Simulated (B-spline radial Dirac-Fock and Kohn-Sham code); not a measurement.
How the levels of uranium move as electrons are removed

Calculated with an atomic code on a B-spline grid, using Dirac-Fock ΔSCF + Breit + QED. Each ion is free and in its tabulated ground configuration. Correlation and solid-state effects are left out.

Reference: U¹³⁺, [Xe] 4f14 5d10 6s1, with 2p3/2 17388.2 eV, 3p1/2 5409.8 eV, 3p3/2 4530.7 eV, 4p1/2 1500.7 eV, 4p3/2 1269.1 eV. Shifts from it, in eV (a dash: the subshell is empty, belongs to an open shell averaged over j, or its hole state is left out as unreliable):

```csv
ion,configuration,2p3/2,3p1/2,3p3/2,4p1/2,4p3/2
U¹⁴⁺,[Xe] 4f14 5d10,+23.0,+22.6,+22.6,+22.2,+22.2
U¹⁵⁺,[Xe] 4f14 5d9,+56.0,+55.0,+54.8,+53.4,+53.1
U¹⁶⁺,[Xe] 4f14 5d8,+89.9,+88.0,+87.7,+85.2,+84.8
U¹⁷⁺,[Xe] 4f14 5d7,+124.6,+121.9,+121.4,+117.7,+117.0
U¹⁸⁺,[Xe] 4f14 5d6,+160.2,+156.4,+155.8,+150.8,+149.9
```
